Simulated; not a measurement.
`C=C(Cl)[SeH]` + `[NH2][GaH2]` → `[NH2][GaH][SeH]` + `C=CCl`  (formal exchange of groups at the Se–C bond)

Isolated molecules relaxed with PBE0-D4/def2-TZVP; ΔE leaves out vibrations. CCSD(T)/CBS adds triple-zeta CCSD(T) − MP2 to the extrapolated MP2 energy (def2 sets, frozen cores). This one scheme is used for every species. DFT in def2-TZVPP. B3LYP here is the variant with VWN-RPA as its local correlation; programs differ in this. For Ga, Se outer-core shells are correlated without core-valence functions, which leaves a few kJ/mol of doubt a bond. Scalar relativity is left out up to krypton. Each species was taken in one conformer, which may not be the lowest.

`C=C(Cl)[SeH]`:

```xyz
7

C    -0.622   -0.766    0.655
C    -0.114    0.091   -0.219
Cl   -0.610    0.088   -1.871
Se    1.098    1.459    0.305
H    -0.268   -0.777    1.678
H    -1.397   -1.464    0.367
H     1.913    1.369   -0.914
```

`[NH2][GaH2]`:

Cartesian coordinates in Å:
```
N 0.875 0.127 -0.357
Ga -0.789 -0.114 0.322
H 1.197 0.986 -0.767
H 1.586 -0.584 -0.368
H -1.761 1.106 0.250
H -1.108 -1.521 0.919
```

`[NH2][GaH][SeH]`:

Z-matrix (Å, degrees):
```
N
Ga 1 1.809
H 1 1.005 2 123.5
H 1 1.005 2 124.2 3 -179.7
Se 2 2.330 1 115.0 3 -179.9
H 2 1.554 1 121.8 3 0.0
H 5 1.467 2 92.2 1 -179.2
```

`C=CCl`:

```xyz
6

C    -0.261   -0.624   -0.295
C     0.164    0.435    0.367
Cl    0.893    1.798   -0.390
H    -0.177   -0.703   -1.372
H    -0.711   -1.446    0.248
H     0.092    0.539    1.442
```

| level | ΔE (kcal/mol) |
| --- | --- |
| BLYP-D4 | -34.0 |
| B3LYP-D4 | -36.0 |
| r2SCAN0-D4 | -38.0 |
| CAM-B3LYP-D4 | -36.3 |
| HF/def2-SVP | -41.4 |
| MP2/def2-SVP | -36.6 |
| CCSD(T)/def2-TZVPP | -36.3 |
| SCS-MP2/def2-QZVPP | -35.9 |

Question: What does CCSD(T)/CBS give? (An estimate is asked.)

Answer: the program gave: -36.9 kcal/mol. The listed levels differ from it by 2.9, 0.9, -1.1, 0.6, -4.5, 0.3, 0.6, 1.0 kcal/mol.

Largest T1 diagnostic among the species: 0.014.

From r2SCAN to r2SCAN0 (25 % exact exchange), in def2-TZVPP and without D4, ΔE moves by −1.5 kcal/mol. Leaving LDA and LC-ωPBE aside and taking each functional with its dispersion term where it has one, the values, not all of them listed here, spread over 5.1 kcal/mol, from BHLYP-D4 to revPBE-D4. LDA lies +1.7 kcal/mol from PBE without D4. In def2-TZVPP, CCSD(T) changes the Hartree–Fock value by +5.3 kcal/mol (the triples alone add +0.9 kcal/mol) and MP2 changes it by +5.9 kcal/mol.

CCSD(T)/CBS has its own doubt, a few kJ/mol and more with outer-core shells, so smaller differences from it don't rank the levels.

Wall times of runs on species here (6 to 7 atoms): BLYP-D4/def2-TZVPP single point (4 runs), 0.35 to 2.7 s each on 2 to 4 threads; LC-wPBE/def2-TZVPP single point (4 runs), 0.45 to 3.4 s each on 2 to 4 threads; CAM-B3LYP-D4/def2-TZVPP single point (4 runs), 0.5 to 4.5 s each on 2 to 4 threads; CCSD(T)/def2-SVP single point (4 runs), 0.35 to 6.5 s each on 2 to 4 threads; MP2/def2-QZVPP single point (2 runs), 21 to 31 s each on 2 threads; PBE0-D4/def2-TZVP vibrational analysis (4 runs), 11 s to 2.5 min each on 2 to 4 threads. They ran on various AMD EPYC, Arm Neoverse and Intel Xeon processors. The hosts were shared, so the times are rough. The program was a development build.
